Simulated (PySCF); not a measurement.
One formula, C5H14OSi2, several structures.

PySCF, CAM-B3LYP/def2-SVPD, density fitting, gas phase; each molecule at its own PBE0-D3(BJ)/def2-SVP geometry, one conformer. Singlet excitations by full TDDFT with frozen cores, triplets by Tamm–Dancoff TDDFT and ionisation energies by ΔSCF, from the lowest of the holes tried. 

Torsions of the conformers computed, which needn't be the lowest (atom-mapped SMILES):
- `[CH3:1][CH2:2][O:3][Si@@H:4]([CH3:5])/[CH:6]=[CH:7]/[SiH3:8]`: C1–C2–O3–Si4 169°, C2–O3–Si4–C5 67°, O3–Si4–C6–C7 -129°
- `[CH3:1][CH2:2][CH2:3][Si:4]1([O:5][SiH3:6])[CH2:7][CH2:8]1`: C1–C2–C3–Si4 180°, C2–C3–Si4–O5 -179°, C3–Si4–O5–Si6 -175°
- `[CH3:1][CH2:2][O:3][Si@H:4]([CH3:5])/[CH:6]=[CH:7]\[SiH3:8]`: C1–C2–O3–Si4 171°, C2–O3–Si4–C5 -165°, O3–Si4–C6–C7 33°
- `[CH2:1]=[CH:2][CH2:3][Si:4]([CH3:5])([CH3:6])[O:7][SiH3:8]`: C1–C2–C3–Si4 -105°, C2–C3–Si4–C5 -57°, C3–Si4–O7–Si8 -30°
- `[CH3:1][CH:2]([CH3:3])[O:4][CH:5]1[SiH2:6][CH2:7][SiH2:8]1`: C1–C2–O4–C5 71°, C2–O4–C5–Si6 59°

Reference: `CCO[Si@@H](C)/C=C/[SiH3]`, with HOMO energy -9.18 eV, LUMO energy 0.24 eV, lowest singlet excitation 5.81 eV, lowest triplet excitation 4.04 eV, mean polarisability 121.6 au, dipole moment 1.46 D and vertical ionisation energy 9.77 eV.

Changes against it:

```tsv
molecule	Δ electronic energy (kcal/mol)	Δ HOMO energy (eV)	Δ LUMO energy (eV)	Δ lowest singlet excitation (eV)	Δ lowest triplet excitation (eV)	Δ mean polarisability (au)	Δ dipole moment (D)	Δ vertical ionisation energy (eV)
C=CC[Si](C)(C)O[SiH3]	-42.2	+0.88	+0.72	+0.80	+0.17	-7.1	-0.17	-0.81
CC(C)OC1[SiH2]C[SiH2]1	+27.1	+0.83	+0.58	+0.32	+1.75	-4.2	-0.14	-0.89
```

Rows whose labels were lost:

```json
{"row": "P", "Δ electronic energy (kcal/mol)": "-18.5", "Δ HOMO energy (eV)": "+1.28", "Δ LUMO energy (eV)": "+0.63", "Δ lowest singlet excitation (eV)": "+0.12", "Δ lowest triplet excitation (eV)": "+1.59", "Δ mean polarisability (au)": "-8.5", "Δ dipole moment (D)": "-0.67", "Δ vertical ionisation energy (eV)": "-1.20"}
{"row": "Q", "Δ electronic energy (kcal/mol)": "+1.8", "Δ HOMO energy (eV)": "+0.05", "Δ LUMO energy (eV)": "-0.18", "Δ lowest singlet excitation (eV)": "-0.25", "Δ lowest triplet excitation (eV)": "-0.16", "Δ mean polarisability (au)": "-4.2", "Δ dipole moment (D)": "-0.39", "Δ vertical ionisation energy (eV)": "-0.06"}
```

Task: Which row belongs to which of `CCC[Si]1(O[SiH3])CC1` and `CCO[Si@H](C)/C=C\[SiH3]`?

Result: P = `CCC[Si]1(O[SiH3])CC1` and Q = `CCO[Si@H](C)/C=C\[SiH3]`. P and Q are told apart most clearly by the electronic energy (-18.5 against +1.8 kcal/mol).

Task: Which row has the smallest HOMO–LUMO gap and which the largest, and does the HOMO or the LUMO shift more there?

Result: Smallest, counted from the reference: P, -0.65 eV (HOMO +1.28, LUMO +0.63), the larger shift being that of the HOMO. Largest: `C=CC[Si](C)(C)O[SiH3]`, -0.16 eV (HOMO +0.88, LUMO +0.72), the larger shift being that of the HOMO. The gap of the reference itself lies above all of them.

Timing: 5 timed runs behind this (TDDFT CAM-B3LYP/def2-SVPD; inputs of 22 atoms) needed 5.9 to 19 min of wall time each (median 11 min), on one thread of Arm Neoverse N1. The hosts were shared with other jobs.
